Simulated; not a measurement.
The gradient vanishes at this geometry of [Cu(OH2)4]2+.

```xyz
13

Cu    -0.0010     0.0019    -0.0228
O      1.8801    -0.6412    -0.0319
H      2.4772    -0.5201    -0.8004
H      2.0684    -1.5263     0.3476
O      0.6437     1.8684     0.2188
H      0.5681     2.5489    -0.4834
H      1.5050     2.0070     0.6682
O     -1.8713     0.6258     0.2311
H     -2.5339     0.6222    -0.4918
H     -2.0204     1.4387     0.7602
O     -0.6352    -1.8837    -0.0283
H     -1.4544    -2.0993     0.4672
H     -0.6263    -2.4422    -0.8344
```
Charge +2, spin multiplicity 2.

Question: Minimum or saddle, according to PBE/def2-TZVP, unrestricted?

Answer: Minimum. Harmonic wavenumbers (cm⁻¹): 54, 79, 157, 159, 160, 198 (the lowest ones). At this point <S²> = 0.75.
